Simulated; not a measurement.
Br22+, configuration [Ne] 3s2 3p1. Method: scalar-relativistic Kohn-Sham, r2SCAN, spin-polarised, spherical densities, finite nucleus; open shells are filled with parallel spins first; meta-GGA in the generalised Kohn-Sham scheme; Fermi nuclear charge, rms radius 4.1629 fm; computed with a radial shooting solver on a logarithmic mesh with Libxc functionals.

Unscreened Slater integrals over Kohn-Sham orbitals (cm^-1). They are taken over the spin-up orbitals. Empty in this configuration: 3d.

| integral | value |
|---|---|
| F0(3p,3p) | 432840 |
| F2(3p,3p) | 219190 |
| F0(3p,3s) | 426650 |
| G1(3p,3s) | 278510 |
| F0(3p,2p) | 573170 |
| F2(3p,2p) | 142030 |
| G0(3p,2p) | 56800 |
| G2(3p,2p) | 61937 |
| F0(3p,2s) | 556690 |
| G1(3p,2s) | 44760 |
| F0(3p,3d) | 452020 |
| F2(3p,3d) | 219690 |
| G1(3p,3d) | 236790 |
| G3(3p,3d) | 158300 |
| F0(3s,3s) | 421710 |
| F0(3s,2p) | 552450 |
| G1(3s,2p) | 55845 |
| F0(3s,2s) | 540970 |
| G0(3s,2s) | 44476 |
| F0(3s,3d) | 445290 |
| G2(3s,3d) | 178670 |
| F0(2p,2p) | 1229900 |
| F2(2p,2p) | 583940 |
| F0(2p,2s) | 1128100 |
| G1(2p,2s) | 643840 |
| F0(2p,3d) | 615310 |
| F2(2p,3d) | 180130 |
| G1(2p,3d) | 164550 |
| G3(2p,3d) | 94727 |
| F0(2s,2s) | 1063200 |
| F0(2s,3d) | 608130 |
| G2(2s,3d) | 153480 |
| F0(3d,3d) | 484700 |
| F2(3d,3d) | 250690 |
| F4(3d,3d) | 162230 |

Derived for the open shells (J is the average intra-shell exchange parameter used in DFT+U). 3p: J = F2/5 = 43840 cm^-1.

Cost: the run behind this took 0.16 s of wall time on one thread of Arm Neoverse N1. The host was shared, so the time is rough.
